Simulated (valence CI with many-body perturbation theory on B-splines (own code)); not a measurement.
## Db XCIX: electric-dipole lines

Level of theory: valence CI with perturbative core correlation (CI+MBPT): five valence electrons over a frozen Dirac-Fock core [He], a basis of 11 s, 11 p, 10 d, 8 f, 5 g, 2 h functions for each j, with the one-electron correlation potential Σ1, the two-electron term Σ2, the three-electron term Σ3, Breit, model QED; selected CI, second order for the rest, scaled by the run's own slope (own B-spline code, finite nucleus).

No measured spectrum was set against this ion. As an estimate, large intervals hold to a few tenths of a per cent, small ones and those within an open d or f shell to about a per cent. Among the levels kept, up to 6500 cm⁻¹ of a level comes from second order outside the variational space, and about a tenth of that is noise between levels of different J, which matters for small intervals.

Lines 101 to 150 of 599 in falling wavelength, among levels below 2376.0 Ry, chosen from the strongest by gf and those to the six lowest levels. Wavelengths and rates use the calculated energies. Electric multipoles are in the length gauge, E1 and E2 with the static RPA response of the core. Weak lines are less certain than strong ones. Lines between different terms over intervals too small for the method are left out, as are lines whose strength nearly cancels.

Levels are named by their leading jj configuration (3d3/2^4 stands for four electrons in 3d with j = 3/2), which in mixed levels can hold well under half, so a name can repeat and another be missing. Letters in brackets count levels of one name in rising energy.

```csv
λ vac (Å),Upper,Lower,A (s⁻¹),S (a.u.) with core polarisation,S without
19.32,(2s^2 2p1/2 2p3/2 3d5/2) J=7/2 [a],(2s^2 2p1/2 2p3/2 3p3/2) J=5/2 [a],1.12e+12,3.20e-02,3.20e-02
19.30,(2s^2 2p1/2 2p3/2 3d5/2) J=9/2,(2s^2 2p1/2 2p3/2 3p3/2) J=7/2,1.08e+12,3.82e-02,3.82e-02
19.11,(2s 2p1/2^2 2p3/2 3d5/2) J=5/2 [a],(2s 2p1/2^2 2p3/2 3p3/2) J=3/2 [a],5.99e+11,1.24e-02,1.24e-02
19.06,(2s^2 2p1/2 2p3/2 3d5/2) J=3/2 [b],(2s^2 2p1/2 2p3/2 3p3/2) J=5/2 [b],3.53e+10,4.83e-04,4.83e-04
18.98,(2s 2p1/2^2 2p3/2 3p3/2) J=1/2 [b],(2s^2 2p1/2 2p3/2 3p3/2) J=1/2 [b],3.31e+11,2.23e-03,2.24e-03
18.94,(2s 2p1/2^2 2p3/2 3d5/2) J=5/2 [b],(2s 2p1/2^2 2p3/2 3p3/2) J=5/2 [b],1.97e+11,3.96e-03,3.96e-03
18.94,(2s^2 2p1/2 2p3/2 3d5/2) J=3/2 [a],(2s^2 2p1/2 2p3/2 3p3/2) J=3/2 [a],3.67e+10,4.92e-04,4.92e-04
18.91,(2s^2 2p1/2 2p3/2 3d5/2) J=1/2,(2s^2 2p1/2 2p3/2 3p3/2) J=3/2 [b],6.88e+10,4.59e-04,4.59e-04
18.87,(2s^2 2p1/2 2p3/2 3d5/2) J=5/2 [a],(2s^2 2p1/2 2p3/2 3p3/2) J=3/2 [a],7.47e+11,1.49e-02,1.49e-02
18.87,(2s 2p1/2^2 2p3/2 3p3/2) J=5/2 [b],(2s^2 2p1/2 2p3/2 3p3/2) J=5/2 [b],7.94e+10,1.58e-03,1.58e-03
18.85,(2s 2p1/2^2 2p3/2 3d5/2) J=1/2,(2s 2p1/2^2 2p3/2 3p3/2) J=1/2 [a],8.60e+11,5.68e-03,5.68e-03
18.85,(2s^2 2p1/2 2p3/2 3d5/2) J=3/2 [a],(2s^2 2p1/2 2p3/2 3p3/2) J=1/2 [a],6.53e+11,8.63e-03,8.63e-03
18.75,(2s 2p1/2^2 2p3/2 3d5/2) J=5/2 [b],(2s^2 2p1/2 2p3/2 3d5/2) J=3/2 [b],1.91e+10,3.72e-04,3.72e-04
18.74,(2s 2p1/2^2 2p3/2 3d3/2) J=3/2 [b],(2s^2 2p1/2 2p3/2 3d3/2) J=3/2 [b],4.17e+10,5.42e-04,5.42e-04
18.71,(2s 2p1/2^2 2p3/2 3p3/2) J=5/2 [b],(2s^2 2p1/2 2p3/2 3p3/2) J=3/2 [b],1.78e+11,3.45e-03,3.45e-03
18.67,(2s 2p1/2^2 2p3/2 3d3/2) J=1/2 [b],(2s^2 2p1/2 2p3/2 3d3/2) J=1/2 [b],6.45e+10,4.14e-04,4.15e-04
18.65,(2s^2 2p1/2 2p3/2 3d5/2) J=5/2 [a],(2s^2 2p1/2 2p3/2 3p3/2) J=5/2 [a],4.65e+10,8.94e-04,8.94e-04
18.60,(2s 2p1/2^2 2p3/2 3d5/2) J=7/2 [b],(2s^2 2p1/2 2p3/2 3d5/2) J=5/2 [b],7.54e+10,1.92e-03,1.91e-03
18.53,(2s 2p1/2^2 2p3/2 3d5/2) J=3/2 [a],(2s 2p1/2^2 2p3/2 3p3/2) J=3/2 [a],6.58e+11,8.26e-03,8.26e-03
18.50,(2p1/2 2p3/2^4) J=1/2,(2s 2p3/2^4) J=1/2,1.48e+11,9.27e-04,9.29e-04
18.49,(2s 2p1/2^2 2p3/2 3d5/2) J=5/2 [a],(2s 2p1/2^2 2p3/2 3p3/2) J=7/2,3.64e+10,6.82e-04,6.82e-04
18.48,(2s 2p1/2^2 2p3/2 3d3/2) J=5/2 [b],(2s^2 2p1/2 2p3/2 3d3/2) J=5/2 [b],3.20e+10,5.97e-04,5.98e-04
18.40,(2p1/2^2 2p3/2^3) J=3/2,(2s 2p1/2 2p3/2^3) J=1/2,5.75e+10,7.07e-04,7.08e-04
18.38,(2s 2p1/2^2 2p3/2^2) J=1/2,(2s^2 2p1/2 2p3/2^2) J=1/2,1.45e+11,8.89e-04,8.90e-04
18.37,(2p1/2^2 2p3/2^3) J=3/2,(2s 2p1/2 2p3/2^3) J=3/2 [b],8.44e+10,1.03e-03,1.03e-03
18.36,(2s 2p1/2^2 2p3/2 3d5/2) J=7/2 [a],(2s 2p1/2^2 2p3/2 3p3/2) J=7/2,2.72e+11,6.64e-03,6.64e-03
18.31,(2s 2p1/2^2 2p3/2^2) J=3/2,(2s^2 2p1/2 2p3/2^2) J=1/2,5.29e+06,6.41e-08,6.42e-08
18.22,(2s 2p1/2^2 2p3/2 3d5/2) J=5/2 [b],(2s^2 2p1/2 2p3/2 3d5/2) J=7/2 [b],9.11e+10,1.63e-03,1.63e-03
18.21,(2s^2 2p1/2 2p3/2 3d5/2) J=7/2 [b],(2s^2 2p1/2 2p3/2 3p3/2) J=7/2,2.62e+11,6.24e-03,6.24e-03
18.21,(2s^2 2p1/2 2p3/2 3d5/2) J=5/2 [b],(2s^2 2p1/2 2p3/2 3p3/2) J=5/2 [a],1.01e+11,1.81e-03,1.81e-03
18.06,(2s 2p1/2^2 2p3/2 3s) J=1/2,(2s^2 2p1/2 2p3/2 3s) J=3/2 [b],9.76e+10,5.68e-04,5.69e-04
18.06,(2s 2p1/2^2 2p3/2 3p3/2) J=3/2 [b],(2s^2 2p1/2 2p3/2 3p3/2) J=5/2 [b],1.46e+11,1.70e-03,1.70e-03
18.05,(2s 2p1/2 2p3/2^3) J=3/2 [b],(2s^2 2p3/2^3) J=3/2,6.37e+10,7.39e-04,7.40e-04
18.02,(2s 2p1/2 2p3/2^3) J=1/2,(2s^2 2p3/2^3) J=3/2,8.46e+10,4.88e-04,4.89e-04
17.94,(2s 2p1/2^2 2p3/2 3d3/2) J=5/2 [b],(2s^2 2p1/2 2p3/2 3d3/2) J=7/2,1.07e+11,1.83e-03,1.83e-03
17.92,(2s 2p1/2^2 2p3/2 3p3/2) J=3/2 [b],(2s^2 2p1/2 2p3/2 3p3/2) J=3/2 [b],8.44e+10,9.58e-04,9.59e-04
17.81,(2s 2p1/2^2 2p3/2 3d5/2) J=7/2 [b],(2s^2 2p1/2 2p3/2 3d5/2) J=9/2,1.03e+11,2.29e-03,2.29e-03
17.75,(2s 2p1/2^2 2p3/2 3d5/2) J=1/2,(2s 2p1/2^2 2p3/2 3p3/2) J=3/2 [a],2.76e+11,1.53e-03,1.53e-03
17.68,(2s^2 2p1/2 2p3/2 3d5/2) J=1/2,(2s^2 2p1/2 2p3/2 3p3/2) J=3/2 [a],1.04e+11,5.67e-04,5.67e-04
17.68,(2s^2 2p1/2 2p3/2 3d5/2) J=3/2 [b],(2s^2 2p1/2 2p3/2 3p3/2) J=3/2 [a],5.49e+11,5.99e-03,5.99e-03
17.67,(2s 2p1/2^2 2p3/2 3d3/2) J=3/2 [b],(2s^2 2p1/2 2p3/2 3d3/2) J=5/2 [a],7.33e+10,7.99e-04,8.00e-04
17.60,(2s^2 2p1/2 2p3/2 3d5/2) J=1/2,(2s^2 2p1/2 2p3/2 3p3/2) J=1/2 [a],2.82e+11,1.52e-03,1.52e-03
17.59,(2s^2 2p1/2 2p3/2 3d5/2) J=3/2 [b],(2s^2 2p1/2 2p3/2 3p3/2) J=1/2 [a],9.82e+10,1.06e-03,1.06e-03
17.56,(2s 2p1/2^2 2p3/2 3d5/2) J=7/2 [b],(2s^2 2p1/2 2p3/2 3d5/2) J=7/2 [a],2.99e+10,6.39e-04,6.40e-04
17.56,(2s 2p1/2^2 2p3/2 3p1/2) J=3/2 [b],(2s^2 2p1/2 2p3/2 3p1/2) J=5/2,1.38e+11,1.48e-03,1.48e-03
17.54,(2s 2p1/2^2 2p3/2 3p3/2) J=5/2 [b],(2s^2 2p1/2 2p3/2 3p3/2) J=7/2,1.24e+11,1.98e-03,1.98e-03
17.41,(2s 2p1/2^2 2p3/2 3d5/2) J=3/2 [b],(2s^2 2p1/2 2p3/2 3d5/2) J=5/2 [a],4.11e+10,4.28e-04,4.28e-04
17.38,(2s 2p1/2^2 2p3/2 3p1/2) J=1/2,(2s^2 2p1/2 2p3/2 3p1/2) J=3/2 [a],7.68e+10,3.98e-04,3.99e-04
17.32,(2s 2p1/2^2 2p3/2 3p3/2) J=5/2 [b],(2s^2 2p1/2 2p3/2 3p3/2) J=5/2 [a],9.38e+10,1.44e-03,1.44e-03
17.22,(2s 2p1/2^2 2p3/2 3s) J=3/2 [b],(2s^2 2p1/2 2p3/2 3s) J=5/2,9.83e+10,9.92e-04,9.93e-04
```

A run of the calculation behind this took 1.9 min of wall time on one thread of Arm Neoverse V1. The host was shared with other jobs, which can slow a run.
